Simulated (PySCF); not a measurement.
A search over the determinants of HAt

Unrestricted PBE0; PySCF, scalar-relativistic core potentials, basis sets H def2-SVP, At def2-SVP with ECP60. Outer shells of the fragments: H 1s1; At 5d10 6s2 6p5.

Followed along the bond (rough minima from three points):

```
2Ms+1  unpaired  ⟨S²⟩ at the start  R at minimum (Å)  Te (eV)
    1      none               0.00              1.71     0.00
    3  σ ↑, π ↑               2.00  none in the scan   ≤ 3.79
```

Solutions found at the starting distance of 1.745 Å, counted from the lowest of them; the search is not exhaustive and high or unbound solutions are not listed, so other states can lie among these:

```csv
2Ms+1,unpaired,term,E (eV),⟨S²⟩,⟨Lz²⟩,μ (D)
1,none,¹Σ⁺,0.00,0.00,0.00,-0.17
3,"σ ↑, π ↑",³Π,4.33,2.00,1.00,1.19
1,"σ ↑, π ↓",mixed,4.50,1.01,1.00,1.11
3,σ ↑↑,³Σ⁺,6.46,2.00,0.00,-0.35
```

A term symbol is given only where ⟨S²⟩ and ⟨Lz²⟩ are close to those of a pure state; real π, δ and φ orbitals otherwise mix terms. A positive dipole means H(−)At(+).

These are scalar-relativistic numbers at best; spin–orbit coupling would shift them, the dissociation energy most. Counting both spins, an empty level lies below a filled one in some of these solutions, because spin and occupation are held.

Timing: the PySCF run behind this (2 atoms in its input) needed 2.1 s (wall time) on one thread (processor not recorded).
